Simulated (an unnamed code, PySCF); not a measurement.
Pair of molecules: GeH4 (SMILES [GeH4]) (first 5 atoms) with H4OSi (SMILES O[SiH3]); geometry from B3LYP-D3(BJ)/def2-TZVP.
(charge 0, multiplicity 1):
```xyz
11

Ge     0.393    -0.392     0.443
H     -0.903    -1.193     0.625
H      1.371    -0.700     1.584
H      0.084     1.110     0.401
H      1.044    -0.801    -0.893
O     -0.920     0.443     3.296
Si    -0.147     0.327     4.755
H     -1.822     0.771     3.275
H     -0.036     1.650     5.415
H      1.196    -0.202     4.452
H     -0.861    -0.592     5.675
```

Quantity: the interaction energy.

Interaction energies are E(AB) − E(A) − E(B) at the monomers' geometry in the complex; basis-set methods are counterpoise corrected.

Correlated levels freeze the cores. Filled d and f shells under p-block atoms count as core. CBS: X⁻³ extrapolation of the correlation energy, Hartree–Fock from the larger set.

The values were computed with the unnamed code with Gaussian orbitals; PySCF for the dispersion terms. Each number belongs to the level named beside it.

Costs are ratios of core time to PBE/def2-TZVPPD (roughly 9 s), for whole runs (searches for the state included, and forces where a run took them) on one shared machine, so rough; each difference counts from -73.6 meV (MP2/CBS(def2-TZVPPD, def2-QZVPPD) + ΔCCSD(T)/def2-SVPD, a level with limits of its own).

```csv
level,basis functions,cost
PBE/def2-TZVPPD,278,×1
PBE-D3(BJ)/def2-TZVPPD,278,×1
revPBE/def2-TZVPPD,278,×1
BLYP/def2-TZVPPD,278,×1
BLYP-D3(BJ)/def2-TZVPPD,278,×1
BHLYP-D3(BJ)/def2-TZVPPD,278,×2
PBE0/def2-TZVPPD,278,×2
B2PLYP/def2-TZVPPD,278,×3
B97M-V/def2-TZVPPD,278,×3
"MP2/CBS(def2-TZVPPD, def2-QZVPPD)",-,×4
wB97M-V/def2-TZVPPD,278,×4
CCSD(T)/def2-SVPD,149,×6
```

Each difference (meV): PBE/def2-TZVPPD 51.3; PBE-D3(BJ)/def2-TZVPPD 0.9; revPBE/def2-TZVPPD 112.1; BLYP/def2-TZVPPD 106.2; BLYP-D3(BJ)/def2-TZVPPD 3.4; BHLYP-D3(BJ)/def2-TZVPPD -12.5; PBE0/def2-TZVPPD 48.9; B2PLYP/def2-TZVPPD 49.8; B97M-V/def2-TZVPPD -3.2; MP2/CBS(def2-TZVPPD, def2-QZVPPD) 4.0; wB97M-V/def2-TZVPPD 0.0; CCSD(T)/def2-SVPD 15.2.
